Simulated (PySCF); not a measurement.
`C=C/C=C/SC(F)(F)F`: 4 charge schemes on one density

Species: C₅H₅F₃S.
Numbering: `[CH2:1]=[CH:2]/[CH:3]=[CH:4]/[S:5][C:6]([F:7])([F:8])[F:9]` (hydrogens: H10, H11 on C1; H12 on C2; H13 on C3; H14 on C4)

Cartesian coordinates in Å at the GFN2-xTB level; atoms count from 1:
```
atom  x, y, z in Å
C1    -0.048   -0.715    2.377
C2    -0.796   -0.680    1.278
C3    -0.294   -0.233    0.000
C4    -1.063   -0.201   -1.087
S5    -0.657    0.308   -2.719
C6     1.036    0.967   -2.525
F7     1.101    1.951   -1.626
F8     1.916    0.036   -2.150
F9     1.447    1.458   -3.689
H10    0.984   -0.408    2.367
H11   -0.442   -1.050    3.320
H12   -1.831   -0.991    1.306
H13    0.740    0.077   -0.016
H14   -2.095   -0.520   -1.068
```

Density: PBE0/pcSseg-1 (PySCF); schemes: Mulliken, IAO, Hirshfeld and ESP-fitted. Geometry: GFN2-xTB, one conformer, isolated molecule.

Q: Which atoms carry the lowest charge in the Mulliken, IAO, Hirshfeld and ESP-fitted schemes?

A: The schemes don't all agree: Mulliken C4 (-0.322); IAO C1 (-0.313); Hirshfeld C1 (-0.094); ESP-fitted C1 (-0.440).

Q: Which atoms carry the highest charge in the Mulliken, IAO, Hirshfeld and ESP-fitted schemes?

A: All schemes agree: Mulliken C6 (+0.653); IAO C6 (+0.704); Hirshfeld C6 (+0.250); ESP-fitted C6 (+0.309).

Q: Tabulate the Mulliken, IAO, Hirshfeld and ESP-fitted charges.

A: In e:

```json
{"atom": "C1", "environment": "terminal =CH2 carbon", "Mulliken": "-0.141", "IAO": "-0.313", "Hirshfeld": "-0.094", "ESP-fitted": "-0.440"}
{"atom": "C2", "environment": "alkene CH carbon", "Mulliken": "-0.183", "IAO": "-0.131", "Hirshfeld": "-0.044", "ESP-fitted": "-0.048"}
{"atom": "C3", "environment": "alkene CH carbon", "Mulliken": "-0.056", "IAO": "-0.155", "Hirshfeld": "-0.063", "ESP-fitted": "-0.155"}
{"atom": "C4", "environment": "alkene CH carbon", "Mulliken": "-0.322", "IAO": "-0.278", "Hirshfeld": "-0.070", "ESP-fitted": "-0.285"}
{"atom": "S5", "environment": "sulfide sulfur", "Mulliken": "+0.161", "IAO": "+0.184", "Hirshfeld": "+0.025", "ESP-fitted": "-0.053"}
{"atom": "C6", "environment": "CF3 carbon", "Mulliken": "+0.653", "IAO": "+0.704", "Hirshfeld": "+0.250", "ESP-fitted": "+0.309"}
{"atom": "F7", "environment": "fluorine of a CF3 group", "Mulliken": "-0.246", "IAO": "-0.267", "Hirshfeld": "-0.081", "ESP-fitted": "-0.113"}
{"atom": "F8", "environment": "fluorine of a CF3 group", "Mulliken": "-0.247", "IAO": "-0.268", "Hirshfeld": "-0.081", "ESP-fitted": "-0.113"}
{"atom": "F9", "environment": "fluorine of a CF3 group", "Mulliken": "-0.242", "IAO": "-0.260", "Hirshfeld": "-0.082", "ESP-fitted": "-0.081"}
{"atom": "H10", "environment": "vinylic hydrogen", "Mulliken": "+0.116", "IAO": "+0.149", "Hirshfeld": "+0.049", "ESP-fitted": "+0.186"}
{"atom": "H11", "environment": "vinylic hydrogen", "Mulliken": "+0.121", "IAO": "+0.157", "Hirshfeld": "+0.050", "ESP-fitted": "+0.187"}
{"atom": "H12", "environment": "vinylic hydrogen", "Mulliken": "+0.101", "IAO": "+0.146", "Hirshfeld": "+0.050", "ESP-fitted": "+0.124"}
{"atom": "H13", "environment": "vinylic hydrogen", "Mulliken": "+0.132", "IAO": "+0.156", "Hirshfeld": "+0.034", "ESP-fitted": "+0.213"}
{"atom": "H14", "environment": "vinylic hydrogen", "Mulliken": "+0.154", "IAO": "+0.173", "Hirshfeld": "+0.058", "ESP-fitted": "+0.269"}
```

Mean size of the charges over all atoms: IAO 0.239 e, Mulliken 0.205 e, ESP-fitted 0.184 e, Hirshfeld 0.074 e. Each set sums to the total charge, 0, to within 0.001 e. The ESP scheme fits charges at the nuclei, held to the total charge, to the electrostatic potential on points at 1.4 to 2.0 times the van der Waals radii. The Mulliken scheme gives each basis function's population to the atom it is centred on and halves the overlap population of two atoms between them.

Q: How closely do the schemes follow one another over all atoms?

A: Correlation coefficient and root-mean-square difference: IAO with Hirshfeld 0.99, 0.189 e; Mulliken with IAO 0.98, 0.062 e; Mulliken with Hirshfeld 0.96, 0.164 e; IAO with ESP-fitted 0.84, 0.154 e; Hirshfeld with ESP-fitted 0.82, 0.148 e; Mulliken with ESP-fitted 0.76, 0.163 e.

Q: How many electrons does the Mulliken scheme count on F9?

A: Z − q = 9 − (-0.242) = 9.242.

Q: Sum the charges by element, for elements with more than one atom.

A: 
```tsv
element	atoms	Mulliken	IAO	Hirshfeld	ESP-fitted
C	5	-0.049	-0.172	-0.021	-0.619
F	3	-0.736	-0.795	-0.244	-0.307
H	5	+0.624	+0.782	+0.240	+0.979
```

Time and hardware: the PBE0/pcSseg-1 NMR shielding run behind this (14 atoms in its input) took 21 s of wall time on one thread of AMD EPYC 9R45, with a peak memory of 0.88 GiB. The host was shared with other jobs, which can slow a run.
